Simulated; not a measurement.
`C[SiH]([AlH2])O[SiH3]` + NH₃ → `C[SiH](N)O[SiH3]` + `[AlH3]`  (cleavage of the Si–Al bond)

Gas-phase electronic energies from the program, PBE0-D4/def2-TZVP geometries. CBS: MP2 limit from def2 TZ/QZ plus the TZ coupled-cluster correction, frozen cores. This one scheme is used for every species. Functionals use def2-TZVPP. B3LYP here is the variant with VWN-RPA as its local correlation; programs differ in this. One conformer a species, not always the lowest.

```tsv
level	ΔE (kJ/mol)	difference from CCSD(T)/CBS
PBE-D4	-62.1	18.5
r2SCAN-D4	-79.6	1.0
PBE0-D4	-68.9	11.7
B3LYP-D4	-80.5	0.1
ωB97X-V	-82.0	-1.4
ωB97M-V	-89.7	-9.1
B2PLYP	-84.3	-3.7
PBE	-61.5	19.1
r2SCAN	-79.6	1.0
PBE0	-68.7	11.9
B3LYP	-79.7	0.9
HF/def2-TZVPP	-96.1	-15.5
MP2/def2-TZVPP	-89.1	-8.5
SCS-MP2/def2-TZVPP	-89.0	-8.4
CCSD/def2-TZVPP	-82.5	-1.9
CCSD(T)/def2-TZVPP	-80.6	0.0
HF/def2-QZVPP	-97.1	-16.5
MP2/def2-QZVPP	-89.5	-8.9
SCS-MP2/def2-QZVPP	-89.4	-8.8
HF/CBS(def2)	-97.2	-16.6
MP2/CBS(def2)	-89.1	-8.5
CCSD/CBS(def2)	-82.6	-2.0
CCSD(T)/CBS	-80.6	0
```

Largest T1 diagnostic among the species: 0.011.

In def2-TZVPP, CCSD(T) changes the Hartree–Fock value by +15.5 kJ/mol (the triples alone add +2.0 kJ/mol) and MP2 changes it by +7.0 kJ/mol. From PBE to PBE0 (25 % exact exchange), in def2-TZVPP and without D4, ΔE moves by −7.2 kJ/mol.

CCSD(T)/CBS has its own doubt, a few kJ/mol and more with outer-core shells, so smaller differences from it don't rank the levels.

Wall-clock times of runs on species here (4 to 14 atoms): B97M-V/def2-TZVPP single point (2 runs), 1 to 1.2 s each on 2 threads; PBE0-D4/def2-TZVP relaxation (4 runs), 1.1 s to 1.9 min each on 2 to 4 threads, plus one NVIDIA H100 GPU for one of the runs. They ran on AMD EPYC 7R13 or Arm Neoverse V2 (where recorded). Some hosts and some GPUs were shared, and the program was a development build.
